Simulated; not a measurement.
Reactions of `CC(C)[NH][AlH][Cl]`.

Isolated molecules relaxed with PBE0-D4/def2-TZVP; ΔE leaves out vibrations. CCSD(T)/CBS adds triple-zeta CCSD(T) − MP2 to the extrapolated MP2 energy (def2 sets, frozen cores). This one scheme is used for every species, atoms too. Functionals use def2-TZVPP. No spin–orbit coupling; open shells (•) take unrestricted orbitals. Spin–orbit coupling would lower the free atoms: a little for Al, C, Cl. For Ge outer-core shells are correlated without core-valence functions, so the limit isn't a true one: a few kJ/mol of doubt a bond, and 10 to 20 or more in all where bonds break to atoms. Scalar relativity is left out up to krypton. Each species was taken in one conformer, which may not be the lowest. Close contacts that the SMILES don't draw, and that count in the energies: Al···Cl 2.46 Å in `Cl[CH2][AlH][Cl]`.

```csv
reaction,r2SCAN-D4 (eV),PBE0-D4 (eV),CCSD(T)/CBS(def2) (eV)
`CC(C)[NH][AlH][Cl]` + `CCCl` → `Cl[CH2][AlH][Cl]` + `CNC(C)C`,1.34,1.32,1.39
`CC(C)[NH][AlH][Cl]` + `N[SiH3]` → `[SiH3][NH][AlH][Cl]` + `CC(C)N`,-0.09,-0.09,-0.11
`CC(C)[NH][AlH][Cl]` + GeH₄ → `[Cl][AlH][GeH3]` + `CC(C)N`,0.73,0.63,0.72
`CC(C)[NH][AlH][Cl]` + `OB(S)Cl` → `CC(C)OB(S)Cl` + `[NH2][AlH][Cl]`,-0.03,0.01,-0.02
`CC(C)[NH][AlH][Cl]` → Al• + 3 C• + Cl• + 9 H• + N•,57.91,57.96,57.87
`CC(C)[NH][AlH][Cl]` + `C#C[SiH2][AlH2]` → `C#C[SiH2][AlH][Cl]` + `CC(C)[NH][AlH2]`,-0.03,-0.04,-0.04
`CC(C)[NH][AlH][Cl]` + HCl → `[Cl][AlH][Cl]` + `CC(C)N`,-0.69,-0.69,-0.68
```

Largest T1 diagnostic: 0.018, for Al•.

Wall-clock times of runs on species here (2 to 16 atoms): PBE0-D4/def2-TZVPP single point (17 runs), 0.2 to 6.5 s each on 2 to 4 threads, plus one NVIDIA H100 GPU for 2 of the runs; PBE0-D4/def2-TZVP vibrational analysis (15 runs), 1.5 s to 4.3 min each on 2 to 4 threads. They ran on various AMD EPYC and Arm Neoverse processors (where recorded). Some hosts and some GPUs were shared, and the program was a development build.
